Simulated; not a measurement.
The gradient vanishes at this geometry of CH5AlO (drawn as C[O][AlH2]).

```xyz
8

C     -1.3597    -0.0032     0.1034
O      0.0283    -0.0409    -0.0124
Al     1.6945     0.0022    -0.1292
H     -1.6655     0.2205     1.1402
H     -1.7971    -0.9765    -0.1765
H     -1.7929     0.7665    -0.5588
H      2.5496    -0.4135     1.1473
H      2.3429     0.4449    -1.5138
```
Charge 0, spin multiplicity 1.

Question: Is this stationary point a minimum or a saddle point for PBE-D3(BJ)/def2-TZVP, restricted as run? Give the evidence from the Hessian.

Answer: First-order saddle, 138i cm⁻¹. Vibrational wavenumbers (cm⁻¹): 138i, 39, 98, 525, 585, 643, 778, 1148, 1152, 1261, 1442, 1445, 1450, 1881, 1887, 2922, 2977, 2984. The lowest imaginary mode moves mainly H6, H4, H8, H7, O2. Stepping along it and relaxing lowers the energy by 0.100 eV: the bonds are kept (that point against this one: sorted bond angles differing by up to 45°), and the point group is then Cs (minimum). The finite-difference Hessian keeps the D3 coordination weights fixed.
